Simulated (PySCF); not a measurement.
Mapped SMILES: `[CH3:1][C@H:2]1[CH2:3][CH2:4][Si:5]2([CH2:6][CH2:7][CH2:8][CH2:9]2)[CH2:10]1`; H(Xn) means a hydrogen on atom n. Ha(C3), Ha(C4), Ha(C10) are cis to C1 on the ring; Ha(C6), Ha(C7), Ha(C8), Ha(C9) are pro-R; Hb(C6), Hb(C7), Hb(C8), Hb(C9) are pro-S; Hb(C3), Hb(C4), Hb(C10) are trans to C1 on the ring.

Relativity neglected, fast rotation and ring inversion assumed for equivalent nuclei, gas phase, one conformer. PBE0-D3(BJ)/def2-SVP structure; GIAO PBE0/pcSseg-1 shieldings; PySCF.

Problem. List the cross peaks expected in HSQC, COSY and HMBC spectra.

Solution. 

HSQC (one-bond C–H):
| δH | δC |
| --- | --- |
| 1.91 (Hb(C7)) | 30.4 (C7) |
| 1.90 (Hb(C8)) | 30.3 (C8) |
| 1.78 (Hb(C3)) | 38.7 (C3) |
| 1.32 (H(C2)) | 38.7 (C2) |
| 1.08 (H(C1)) | 25.0 (C1) |
| 1.04 (Ha(C7)) | 30.4 (C7) |
| 1.03 (Ha(C8)) | 30.3 (C8) |
| 0.82 (Hb(C10)) | 23.2 (C10) |
| 0.82 (Ha(C6)) | 14.6 (C6) |
| 0.81 (Ha(C4)) | 15.5 (C4) |
| 0.79 (Ha(C9)) | 14.9 (C9) |
| 0.74 (Ha(C3)) | 38.7 (C3) |
| 0.57 (Hb(C4)) | 15.5 (C4) |
| 0.40 (Hb(C6)) | 14.6 (C6) |
| 0.38 (Hb(C9)) | 14.9 (C9) |
| 0.04 (Ha(C10)) | 23.2 (C10) |

COSY cross peaks (H two or three bonds apart, from the bond graph; peaks can be absent where the dihedral angle is near 90°):
| δH | δH |
| --- | --- |
| 1.91 (Hb(C7)) | 1.90 (Hb(C8)) |
| 1.91 (Hb(C7)) | 1.04 (Ha(C7)) |
| 1.91 (Hb(C7)) | 1.03 (Ha(C8)) |
| 1.91 (Hb(C7)) | 0.82 (Ha(C6)) |
| 1.91 (Hb(C7)) | 0.40 (Hb(C6)) |
| 1.90 (Hb(C8)) | 1.04 (Ha(C7)) |
| 1.90 (Hb(C8)) | 1.03 (Ha(C8)) |
| 1.90 (Hb(C8)) | 0.79 (Ha(C9)) |
| 1.90 (Hb(C8)) | 0.38 (Hb(C9)) |
| 1.78 (Hb(C3)) | 1.32 (H(C2)) |
| 1.78 (Hb(C3)) | 0.81 (Ha(C4)) |
| 1.78 (Hb(C3)) | 0.74 (Ha(C3)) |
| 1.78 (Hb(C3)) | 0.57 (Hb(C4)) |
| 1.32 (H(C2)) | 1.08 (H(C1)) |
| 1.32 (H(C2)) | 0.82 (Hb(C10)) |
| 1.32 (H(C2)) | 0.74 (Ha(C3)) |
| 1.32 (H(C2)) | 0.04 (Ha(C10)) |
| 1.04 (Ha(C7)) | 1.03 (Ha(C8)) |
| 1.04 (Ha(C7)) | 0.82 (Ha(C6)) |
| 1.04 (Ha(C7)) | 0.40 (Hb(C6)) |
| 1.03 (Ha(C8)) | 0.79 (Ha(C9)) |
| 1.03 (Ha(C8)) | 0.38 (Hb(C9)) |
| 0.82 (Hb(C10)) | 0.04 (Ha(C10)) |
| 0.82 (Ha(C6)) | 0.40 (Hb(C6)) |
| 0.81 (Ha(C4)) | 0.74 (Ha(C3)) |
| 0.81 (Ha(C4)) | 0.57 (Hb(C4)) |
| 0.79 (Ha(C9)) | 0.38 (Hb(C9)) |
| 0.74 (Ha(C3)) | 0.57 (Hb(C4)) |

HMBC (two and three bonds, from the bond graph):
| δH | δC |
| --- | --- |
| 1.91 (Hb(C7)) | 30.3 (C8), 14.9 (C9), 14.6 (C6) |
| 1.90 (Hb(C8)) | 30.4 (C7), 14.9 (C9), 14.6 (C6) |
| 1.78 (Hb(C3)) | 38.7 (C2), 25.0 (C1), 23.2 (C10), 15.5 (C4) |
| 1.32 (H(C2)) | 38.7 (C3), 25.0 (C1), 23.2 (C10), 15.5 (C4) |
| 1.08 (H(C1)) | 38.7 (C2), 38.7 (C3), 23.2 (C10) |
| 1.04 (Ha(C7)) | 30.3 (C8), 14.9 (C9), 14.6 (C6) |
| 1.03 (Ha(C8)) | 30.4 (C7), 14.9 (C9), 14.6 (C6) |
| 0.82 (Hb(C10)) | 38.7 (C2), 38.7 (C3), 25.0 (C1), 15.5 (C4), 14.9 (C9), 14.6 (C6) |
| 0.82 (Ha(C6)) | 30.4 (C7), 30.3 (C8), 23.2 (C10), 15.5 (C4), 14.9 (C9) |
| 0.81 (Ha(C4)) | 38.7 (C2), 38.7 (C3), 23.2 (C10), 14.9 (C9), 14.6 (C6) |
| 0.79 (Ha(C9)) | 30.4 (C7), 30.3 (C8), 23.2 (C10), 15.5 (C4), 14.6 (C6) |
| 0.74 (Ha(C3)) | 38.7 (C2), 25.0 (C1), 23.2 (C10), 15.5 (C4) |
| 0.57 (Hb(C4)) | 38.7 (C2), 38.7 (C3), 23.2 (C10), 14.9 (C9), 14.6 (C6) |
| 0.40 (Hb(C6)) | 30.4 (C7), 30.3 (C8), 23.2 (C10), 15.5 (C4), 14.9 (C9) |
| 0.38 (Hb(C9)) | 30.4 (C7), 30.3 (C8), 23.2 (C10), 15.5 (C4), 14.6 (C6) |
| 0.04 (Ha(C10)) | 38.7 (C2), 38.7 (C3), 25.0 (C1), 15.5 (C4), 14.9 (C9), 14.6 (C6) |

Referencing at the same level of theory: TMS for $^{1}$H and $^{13}$C.

Short H···H contacts in this conformer between protons four or more bonds apart (candidates for NOE cross peaks, intensity ∝ r⁻⁶): H(C1)···Ha(C10) 2.53 Å, H(C1)···Ha(C3) 2.57 Å, H(C1)···Hb(C3) 2.62 Å, H(C2)···Hb(C4) 2.71 Å, Ha(C3)···Ha(C10) 2.74 Å, Ha(C7)···Hb(C9) 2.75 Å.

Shifts are as computed. Against solution values, carbons near 30 ppm lie about +2 ppm off and those near 130 ppm about +5 ppm. Of 1211 compounds with measured shifts, 218 miss one by over three times the rms of a fit or turn the order of signals round; such compounds aren't used in these exercises.

Cost: the PBE0/pcSseg-1 NMR shielding run behind this (28 atoms in its input) took 75 s (wall time) on one thread (processor not recorded).
